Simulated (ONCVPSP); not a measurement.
# PBE ONCV dataset for Zr (Z = 40), scalar-relativistic all-electron reference.

Input for ONCVPSP 4.0.1:

```
# ATOM AND REFERENCE CONFIGURATION
# atsym  z   nc   nv     iexc    psfile
  Zr 40.00    8    2        4      upf
#
#   n    l    f
    1    0    2.00
    2    0    2.00
    2    1    6.00
    3    0    2.00
    3    1    6.00
    3    2   10.00
    4    0    2.00
    4    1    6.00
    4    2    2.00
    5    0    2.00
#
# PSEUDOPOTENTIAL AND OPTIMIZATION
# lmax
    2
#
#   l,   rc,      ep,       ncon, nbas, qcut
    0    1.90    0.00    5    8    4.10
    1    2.05    0.14    3    7    4.60
    2    1.90    0.00    3    6    4.60
#
# LOCAL POTENTIAL
# lloc, lpopt,  rc(5),   dvloc0
    0    5    1.90    0.00
#
# VANDERBILT-KLEINMAN-BYLANDER PROJECTORs
# l, nproj, debl
    0    0    3.10
    1    2    3.80
    2    1    1.30
#
# MODEL CORE CHARGE
# icmod, fcfact, rcfact
    2    0.35    1.15
#
# LOG DERIVATIVE ANALYSIS
# epsh1, epsh2, depsh
   -2.00    5.00    0.02
#
# OUTPUT GRID
# rlmax, drl
    6.00    0.01
#
# TEST CONFIGURATIONS
# ncnf
    4
# nvcnf
#   n    l    f
    2
    4    2    2.00
    5    0    1.00
#
    2
    4    2    2.00
    5    0    0.00
#
    2
    4    2    1.00
    5    0    0.00
#
    3
    4    2    2.00
    5    0    0.00
    5    1    2.00
#
```

Command:

```bash
oncvpsp.x < Zr.dat > Zr.out
```

The program printed (shortened: citation, most of the input echo, consistency checks and plot data are left out):

```
ONCVPSP  (Optimized Norm-Conservinng Vanderbilt PSeudopotential)
scalar-relativistic version 4.0.1

#   n    l    f        energy (Ha)
    1    0    2.00    -6.5506183E+02
    2    0    2.00    -9.0765108E+01
    2    1    6.00    -8.0938731E+01
    3    0    2.00    -1.4875042E+01
    3    1    6.00    -1.1673703E+01
    3    2   10.00    -6.4203814E+00
    4    0    2.00    -2.0030206E+00
    4    1    6.00    -1.1929449E+00
    4    2    2.00    -1.3226204E-01
    5    0    2.00    -1.6314901E-01

Reference configufation results
  iterations    22
  all-electron total energy (Ha)   -3.59853098D+03

Begin loop to  construct optimized pseudo wave functions
and semi-local pseudopoentials for all angular momenta

Calculating optimized projector #   1

 for l=   0

    Fraction of norm inside rc  0.053215
    Optimizing pswf for qcut=   4.09 a_B^-1,  ecut=   8.36 Ha

optimize: ERROR ps0norm > uunorm, code will stop
```

The run stopped because the continuity conditions at rc already need more norm inside rc than the all-electron wave has, so norm conservation cannot be met.

The run took about 0.23 s on one core of a shared server CPU.
